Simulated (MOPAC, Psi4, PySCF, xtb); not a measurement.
Conformational energy of 2-phenylpyridine, C₁₁H₉N, SMILES c1ccc(-c2ccccn2)cc1. Scanned: dihedral C3–C4–C5–N10; all other coordinates were relaxed at GFN2-xTB. Points at φ and −φ are mirror images.

Atom numbering (GFN2-xTB optimised geometry, Å):
```
21

C      3.4403    -0.4098     0.0608
C      2.8855     0.8449     0.2475
C      1.5134     1.0146     0.2242
C      0.6672    -0.0732     0.0129
C     -0.7987     0.0479    -0.0219
C     -1.4743     1.2592     0.1530
C     -2.8565     1.2750     0.1039
C     -3.5385     0.0893    -0.1175
C     -2.7843    -1.0634    -0.2798
N     -1.4693    -1.0861    -0.2344
C      1.2404    -1.3328    -0.1739
C      2.6106    -1.4992    -0.1502
H      4.5128    -0.5367     0.0799
H      3.5264     1.6990     0.4126
H      1.1128     2.0055     0.3730
H     -0.9377     2.1782     0.3249
H     -3.3952     2.2028     0.2371
H     -4.6159     0.0597    -0.1626
H     -3.2583    -2.0213    -0.4558
H      0.5832    -2.1721    -0.3372
H      3.0360    -2.4814    -0.2966
```

RHF/6-31G* = PySCF with restricted Hartree-Fock/6-31G*, spherical d, density fitting // GFN2-xTB; GFN1-xTB // GFN2-xTB (xtb); AM1, restricted, heats of formation // GFN2-xTB (MOPAC); RKS-B3LYP/6-31G* = PySCF with restricted B3LYP/6-31G*, spherical d, density fitting // GFN2-xTB; PBE/def2-SVP // GFN2-xTB (Psi4); PBE-D3(BJ)/def2-SVP // GFN2-xTB (Psi4).

Energies in eV, each method relative to its own lowest point.

| φ / ° | RHF/6-31G* | GFN1-xTB | AM1 | RKS-B3LYP/6-31G* | PBE/def2-SVP | PBE-D3(BJ)/def2-SVP |
|---|---|---|---|---|---|---|
| -160 | 0.000 | 0.000 | 0.050 | 0.000 | 0.008 | 0.008 |
| -140 | 0.002 | 0.027 | 0.003 | 0.030 | 0.055 | 0.056 |
| -120 | 0.062 | 0.091 | 0.008 | 0.115 | 0.151 | 0.153 |
| -100 | 0.126 | 0.145 | 0.029 | 0.196 | 0.238 | 0.243 |
| -80 | 0.126 | 0.145 | 0.029 | 0.195 | 0.238 | 0.243 |
| -60 | 0.061 | 0.092 | 0.005 | 0.115 | 0.152 | 0.155 |
| -40 | 0.002 | 0.029 | 0.000 | 0.031 | 0.057 | 0.058 |
| -20 | 0.000 | 0.000 | 0.049 | 0.000 | 0.009 | 0.009 |
| 0 | 0.022 | 0.002 | 0.091 | 0.006 | 0.000 | 0.000 |
| 20 | 0.000 | 0.000 | 0.049 | 0.000 | 0.009 | 0.009 |
| 40 | 0.002 | 0.029 | 0.000 | 0.031 | 0.057 | 0.058 |
| 60 | 0.061 | 0.092 | 0.005 | 0.115 | 0.152 | 0.155 |
| 80 | 0.126 | 0.145 | 0.029 | 0.195 | 0.238 | 0.243 |
| 100 | 0.126 | 0.145 | 0.029 | 0.196 | 0.238 | 0.243 |
| 120 | 0.062 | 0.091 | 0.008 | 0.115 | 0.151 | 0.153 |
| 140 | 0.002 | 0.027 | 0.003 | 0.030 | 0.055 | 0.056 |
| 160 | 0.000 | 0.000 | 0.050 | 0.000 | 0.008 | 0.008 |
| 180 | 0.022 | 0.002 | 0.091 | 0.006 | 0.000 | 0.000 |

Root-mean-square difference from the PBE-D3(BJ)/def2-SVP profile, itself a level with limits, after the best constant shift (eV): RHF/6-31G* 0.048, GFN1-xTB 0.036, AM1 0.108, RKS-B3LYP/6-31G* 0.018, PBE/def2-SVP 0.002.
